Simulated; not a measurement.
Isoelectronic series with 15 electrons, each ion in its NIST ground configuration. Calculated with a radial shooting solver on a logarithmic mesh with Libxc functionals: Dirac Kohn-Sham, PBE, spin-unpolarised, spherical densities, point nucleus; open shells fill j = l - 1/2 first. Total energies (hartree) and mean radii <r> (bohr):

P: configuration [Ne] 3s2 3p3; E (hartree) -341.90474; 3p3/2 2.377; 3p1/2 2.368; 3s1/2 1.896
Ca5+: configuration [Ne] 3s2 3p3; E (hartree) -672.09727; 3p3/2 1.122; 3p1/2 1.117; 3s1/2 1.070
Mn10+: configuration [Ne] 3s2 3p3; E (hartree) -1119.26694; 3p3/2 0.7612; 3p1/2 0.7560; 3s1/2 0.7547
Zn15+: configuration [Ne] 3s2 3p3; E (hartree) -1684.89652; 3p3/2 0.5790; 3p1/2 0.5735; 3s1/2 0.5839
Br20+: configuration [Ne] 3s2 3p3; E (hartree) -2371.14799; 3p3/2 0.4678; 3p1/2 0.4618; 3s1/2 0.4757
Zr25+: configuration [Ne] 3s2 3p3; E (hartree) -3180.76742; 3p3/2 0.3925; 3p1/2 0.3859; 3s1/2 0.4007
Rh30+: configuration [Ne] 3s2 3p3; E (hartree) -4117.12370; 3p3/2 0.3379; 3p1/2 0.3307; 3s1/2 0.3455
Sn35+: configuration [Ne] 3s2 3p3; E (hartree) -5184.28559; 3p3/2 0.2965; 3p1/2 0.2887; 3s1/2 0.3030
Cs40+: configuration [Ne] 3s2 3p3; E (hartree) -6387.1286; 3p3/2 0.2640; 3p1/2 0.2555; 3s1/2 0.2691
Nd45+: configuration [Ne] 3s2 3p3; E (hartree) -7731.4767; 3p3/2 0.2377; 3p1/2 0.2285; 3s1/2 0.2415
Tb50+: configuration [Ne] 3s2 3p3; E (hartree) -9224.2890; 3p3/2 0.2161; 3p1/2 0.2060; 3s1/2 0.2184
Yb55+: configuration [Ne] 3s2 3p3; E (hartree) -10873.9074; 3p3/2 0.1979; 3p1/2 0.1870; 3s1/2 0.1987
Re60+: configuration [Ne] 3s2 3p3; E (hartree) -12690.3909; 3p3/2 0.1823; 3p1/2 0.1707; 3s1/2 0.1818
Hg65+: configuration [Ne] 3s2 3p3; E (hartree) -14685.9735; 3p3/2 0.1689; 3p1/2 0.1564; 3s1/2 0.1669
At70+: configuration [Ne] 3s2 3p3; E (hartree) -16875.7072; 3p3/2 0.1572; 3p1/2 0.1437; 3s1/2 0.1538
Th75+: configuration [Ne] 3s2 3p3; E (hartree) -19278.3886; 3p3/2 0.1469; 3p1/2 0.1324; 3s1/2 0.1420
Am80+: configuration [Ne] 3s2 3p3; E (hartree) -21917.9394; 3p3/2 0.1377; 3p1/2 0.1221; 3s1/2 0.1313
Fm85+: configuration [Ne] 3s2 3p3; E (hartree) -24825.5462; 3p3/2 0.1295; 3p1/2 0.1128; 3s1/2 0.1215
Db90+: configuration [Ne] 3s2 3p3; E (hartree) -28043.1439; 3p3/2 0.1221; 3p1/2 0.1041; 3s1/2 0.1125
Ds95+: configuration [Ne] 3s2 3p3; E (hartree) -31629.4529; 3p3/2 0.1155; 3p1/2 0.09592; 3s1/2 0.1040

Time and hardware: 20 timed runs behind this took 0.09 to 0.1 s of wall time each (median 0.09 s), on one thread (processor not recorded).
